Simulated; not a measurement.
No3+, 99 electrons, occupied as [Hg] 5f13.25 6p5.75 (fractional occupations, a model configuration). All-electron calculation, scalar-relativistic Kohn-Sham, LDA (Slater exchange, Perdew-Wang correlation), spin-polarised, spherical densities, point nucleus; open shells are filled with parallel spins first (spin-orbit coupling, left out, can overturn this in heavy ions). Program: a radial shooting solver on a logarithmic mesh with Libxc functionals.

Radial electron density D(r) = 4 pi r^2 rho(r):

```
   r/bohr * D(r) (the largest magnitude, 206, reaches the edge; | marks zero)
 0.001696 |                 *
 0.002318 |                        *
 0.003166 |                              *
 0.004326 |                                    *
 0.005909 |                                       *
 0.008073 |                                       *
  0.01103 |                                    *
  0.01495 |                                  *
  0.02042 |                                       *
   0.0279 |                                                 *
  0.03811 |                                                      *
  0.05207 |                                              *
  0.07113 |                                            *
  0.09718 |                                                     *
   0.1317 |                                             *
   0.1799 |                                  *
   0.2458 |                                        *
   0.3358 |                           *
   0.4588 |              *
   0.6268 |             *
   0.8562 |         *
     1.16 |    *
    1.585 | *
    2.166 |*
    2.959 *
    4.042 *
    5.522 *
```

D(r) has 5 maxima, at r = 0.00677, 0.0363, 0.104, 0.248, 0.560 bohr, and minima at 0.0145, 0.0641, 0.178, 0.501 bohr, inside which lie 1.80, 10.69, 30.26, 63.44 electrons.

Run time: the calculation behind this needed 0.42 s of wall time on one thread (processor not recorded).
